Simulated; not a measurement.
Consider the redistribution: `F[CH2][ZnH]` + `C[NH][GaH][CH2]F` → `F[CH2][Zn][F]` + `C[NH][GaH][CH3]`.

Isolated molecules relaxed with PBE0-D4/def2-TZVP; ΔE leaves out vibrations. CBS: MP2 limit from def2 TZ/QZ plus the TZ coupled-cluster correction, frozen cores. DFT in def2-TZVPP. B3LYP here is the variant with VWN-RPA as its local correlation; programs differ in this. For Ga outer-core shells are correlated without core-valence functions, which leaves a few kJ/mol of doubt a bond. Scalar relativity is left out up to krypton. One conformer a species, not always the lowest.

`F[CH2][ZnH]`:

```xyz
6

F     0.992   -0.220   -1.379
C    -0.100    0.262   -0.640
Zn    0.036   -0.397    1.214
H    -1.011   -0.076   -1.146
H    -0.081    1.355   -0.705
H     0.164   -0.924    2.656
```

`C[NH][GaH][CH2]F`:

Z-matrix (Å, degrees):
```
C
N 1 1.446
H 1 1.097 2 112.0
H 1 1.090 2 110.0 3 119.5
H 1 1.097 2 112.0 3 -121.0
Ga 2 1.811 1 129.4 3 -119.5
H 2 1.008 1 112.9 3 60.4
C 6 1.990 2 120.0 1 -0.1
H 6 1.565 2 116.9 1 -180.0
F 8 1.395 6 113.1 2 0.2
H 8 1.096 6 110.7 2 121.1
H 8 1.096 6 110.7 2 -120.7
```

`F[CH2][Zn][F]`:

```xyz
6

F    -0.022   -0.480   -1.673
C    -0.417   -0.493   -0.340
Zn    0.631    0.790    0.677
F     1.575    1.946    1.592
H    -1.484   -0.255   -0.300
H    -0.283   -1.508    0.044
```

`C[NH][GaH][CH3]`:

```xyz
12

C     1.470   -0.964   -0.551
N     0.509   -1.090    0.516
Ga   -0.906   -0.011    0.905
C    -1.242    1.557   -0.226
H     1.460   -1.826   -1.230
H     2.497   -0.849   -0.180
H     1.247   -0.080   -1.152
H     0.675   -1.895    1.100
H    -1.747   -0.458    2.148
H    -0.490    1.672   -1.008
H    -2.222    1.476   -0.702
H    -1.251    2.466    0.380
```

| level | ΔE (eV) |
| --- | --- |
| LDA (SPW92) | -1.93 |
| B3LYP | -2.00 |

(1) What does CCSD(T)/CBS give? (Estimate.)

(2) What do rigid-rotor, harmonic-oscillator terms from PBE0-D4/def2-TZVP frequencies (298.15 K, 1 bar) make of the CCSD(T)/CBS value? (Best estimate.)

Largest T1 diagnostic among the species: 0.016.

Results:

(1) The program gave: -2.16 eV. The listed levels differ from it by 0.23, 0.16 eV.

(2) The program gave: ΔZPE = +0.07 eV, ΔH = -2.08 eV, ΔS = 16 J/(mol·K), ΔG = -2.13 eV. Modes under 50 cm⁻¹ make the entropy rough.

At CCSD(T), def2-SVP lies +0.22 eV from the extrapolated value and def2-TZVPP +0.11 eV. In def2-TZVPP, CCSD(T) changes the Hartree–Fock value by −0.03 eV (the triples alone add +0.01 eV) and MP2 by −0.17 eV. Leaving LDA and LC-ωPBE aside and taking each functional with its dispersion term where it has one, the values, not all of them listed here, spread over 0.14 eV, from PBE-QIDH to revPBE-D4. LDA lies +0.05 eV from PBE without D4.

Wall-clock times of runs on species here (6 to 12 atoms): revPBE-D4/def2-TZVPP single point (4 runs), 1.7 to 3.4 s each on 2 to 4 threads; PBE-D4/def2-TZVPP single point (4 runs), 2 to 3.1 s each on 2 to 4 threads; PBE0-D4/def2-TZVPP single point (4 runs), 2.5 to 3.3 s each on 2 to 4 threads; CCSD(T)/def2-SVP single point (2 runs), 5.5 to 16 s each on 4 threads; PBE0-D4/def2-TZVP vibrational analysis (4 runs), 54 s to 5.5 min each on 2 to 4 threads; CCSD(T)/def2-TZVPP single point (2 runs), 2.1 to 5.1 min each on 4 threads. They ran on various AMD EPYC, Arm Neoverse and Intel Xeon processors (where recorded). Some hosts were shared with other jobs. The program was a development build.
